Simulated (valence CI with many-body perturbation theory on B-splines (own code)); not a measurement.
Results of a calculation; reference values are marked as such.
**Energy levels of Th⁹⁺**

Method: relativistic CI+MBPT: three valence electrons over a frozen Dirac-Fock core [Xe] 4f14 5d10, radial functions for each j: 8 s, 8 p, 9 d, 9 f, 6 g, 3 h, 2 i, with the one-electron correlation potential Σ1 (screened to all orders), the two-electron term Σ2, the three-electron term Σ3, Breit, model QED; selected single and double excitations, second order for the rest, scaled by the run's own slope (own B-spline code, finite nucleus).

No measured levels were compared; by estimate levels hold to about 250 cm⁻¹ or 0.2 % of their energy and the worst to 1 %, as in measured heavy ions of charge 2 to 7; those with d or f electrons hold less well. The list stops below the first excitations out of the core.

Levels 1 to 45 of 48, with energies above the lowest level, (6s^2 6p1/2) J=1/2. "Leading %" is the weight of the configuration and term that name the level; weights of strongly mixed levels are sums over their largest components and can fall short. In the jj column 3d3/2^4 stands for four electrons in 3d with j = 3/2.

```csv
No.,Configuration,Term,J,E (eV),Leading %,g,Second component,Leading jj
1,6s²6p,²P°,1/2,0.000,99,0.665,,6s^2 6p1/2 (99 %)
2,6s²6p,²P°,3/2,10.860,99,1.334,,6s^2 6p3/2 (99 %)
3,6s6p²,⁴P,1/2,18.779,67,2.324,23 % 6s6p² ²S,6s 6p1/2^2 (93 %)
4,5f6s²,²F°,5/2,21.445,99,0.856,,5f5/2 6s^2 (99 %)
5,5f6s²,²F°,7/2,22.164,99,1.143,,5f7/2 6s^2 (99 %)
6,6s6p²,⁴P,3/2,27.143,93,1.675,5 % 6s6p² ²D,6s 6p1/2 6p3/2 (98 %)
7,6s6p²,²D,5/2,28.814,51,1.388,47 % 6s6p² ⁴P,6s 6p1/2 6p3/2 (95 %)
8,6s6p²,²D,3/2,31.016,68,0.951,24 % 6s6p² ²P,6s 6p1/2 6p3/2 (92 %)
9,6s6p²,²P,1/2,31.797,72,1.168,21 % 6s6p² ⁴P,6s 6p1/2 6p3/2 (92 %)
10,5f6s6p,⁴G,5/2,37.702,66,0.726,15 % 5f6s6p ⁴F,5f5/2 6s 6p1/2 (96 %)
11,6s²6d,²D,3/2,38.379,54,0.733,23 % 5f6s6p ⁴F,6s^2 6d3/2 (54 %)
12,6s6p²,⁴P,5/2,38.454,44,1.358,30 % 6s6p² ²D,6s 6p3/2^2 (74 %)
13,5f6s6p,⁴G,7/2,38.627,51,1.094,32 % 5f6s6p ⁴F,5f7/2 6s 6p1/2 (55 %)
14,5f6s6p,⁴D,7/2,39.266,37,1.211,36 % 5f6s6p ²F,5f7/2 6s 6p1/2 (56 %)
15,5f6s6p,⁴F,5/2,39.293,29,1.103,24 % 5f6s6p ⁴D,5f5/2 6s 6p1/2 (61 %)
16,5f6s6p,⁴G,9/2,40.039,40,1.214,35 % 5f6s6p ⁴F,5f7/2 6s 6p1/2 (94 %)
17,5f6s6p,⁴F,3/2,40.252,39,0.738,32 % 6s²6d ²D,5f5/2 6s 6p1/2 (48 %)
18,5f6s6p,²F,5/2,41.020,41,1.024,34 % 5f6s6p ²D,5f7/2 6s 6p1/2 (66 %)
19,5f6s6p,²G,7/2,41.216,60,1.013,20 % 5f6s6p ²F,5f7/2 6s 6p1/2 (86 %)
20,6s²6d,²D,5/2,42.232,51,1.183,17 % 6s6p² ²D,6s^2 6d5/2 (51 %)
21,6s6p²,²S,1/2,42.957,69,1.847,17 % 6s6p² ²P,6s 6p3/2^2 (95 %)
22,6s6p²,²P,3/2,43.400,60,1.146,23 % 6s6p² ²D,6s 6p3/2^2 (85 %)
23,5f6s6p,⁴F,7/2,48.560,49,1.162,25 % 5f6s6p ⁴G,5f5/2 6s 6p3/2 (91 %)
24,5f6s6p,⁴F,9/2,48.776,49,1.251,49 % 5f6s6p ⁴G,5f7/2 6s 6p3/2 (57 %)
25,5f6s6p,⁴F,5/2,48.862,43,1.101,35 % 5f6s6p ⁴D,5f5/2 6s 6p3/2 (96 %)
26,5f6s6p,⁴G,11/2,49.297,100,1.273,,5f7/2 6s 6p3/2 (100 %)
27,5f6s6p,⁴D,3/2,49.317,76,1.024,20 % 5f6s6p ⁴F,5f5/2 6s 6p3/2 (96 %)
28,5f6s6p,⁴D,1/2,49.590,100,-0.003,,5f5/2 6s 6p3/2 (100 %)
29,5f6s6p,²F,7/2,49.875,45,1.196,29 % 5f6s6p ⁴D,5f7/2 6s 6p3/2 (93 %)
30,5f6s6p,²F,5/2,50.337,46,1.049,29 % 5f6s6p ⁴D,5f7/2 6s 6p3/2 (78 %)
31,6p³,²P°,3/2,50.343,41,1.328,27 % 6p³ ²D°,6p1/2^2 6p3/2 (90 %)
32,5f6s6p,²G,9/2,50.944,83,1.137,11 % 5f6s6p ⁴F,5f5/2 6s 6p3/2 (55 %)
33,6s²7s,²S,1/2,51.394,98,2.000,,6s^2 7s (98 %)
34,5f6s6p,²D,3/2,52.056,78,0.809,9 % 5f6s6p ⁴D,5f7/2 6s 6p3/2 (87 %)
35,5f6s6p,²F,5/2,52.404,63,0.960,29 % 5f6s6p ²D,5f5/2 6s 6p3/2 (78 %)
36,5f6s6p,²G,7/2,52.501,60,0.979,20 % 5f6s6p ²F,5f5/2 6s 6p3/2 (85 %)
37,5f6s6p,²F,7/2,52.961,54,1.056,35 % 5f6s6p ²G,5f7/2 6s 6p3/2 (84 %)
38,5f6s6p,²G,9/2,53.146,87,1.124,7 % 5f6s6p ⁴G,5f7/2 6s 6p3/2 (94 %)
39,5f6s6p,²D,3/2,53.509,91,0.786,5 % 5f6s6p ⁴F,5f5/2 6s 6p3/2 (89 %)
40,5f6s6p,²D,5/2,54.192,83,1.190,5 % 5f6s6p ⁴D,5f7/2 6s 6p3/2 (89 %)
41,6s6p6d,⁴F°,3/2,55.299,78,0.531,14 % 6s6p6d ²D°,6s 6p1/2 6d3/2 (95 %)
42,6s6p6d,⁴F°,5/2,56.211,48,1.053,19 % 6s6p6d ²D°,6s 6p1/2 6d3/2 (86 %)
43,6s6p6d,⁴D°,5/2,57.821,22,1.245,21 % 6s6p6d ²D°,6s 6p1/2 6d5/2 (87 %)
44,6s6p6d,⁴D°,3/2,58.163,29,1.302,18 % 6s6p6d ⁴P°,6s 6p1/2 6d3/2 (80 %)
45,6s6p6d,⁴D°,1/2,58.170,63,0.372,24 % 6s6p6d ²P°,6s 6p1/2 6d3/2 (90 %)
```

The ionisation energy to 6s² ¹S0 of the next ion comes out as 134 eV (NIST: 133 ± 2.2 eV (theoretical)). All 48 levels together are meant to be complete up to 59.372 eV.

Cost: the run behind this took 3.3 min of wall time on one thread of Intel Xeon at 2.3 GHz. The host was shared with other jobs, which can slow a run.
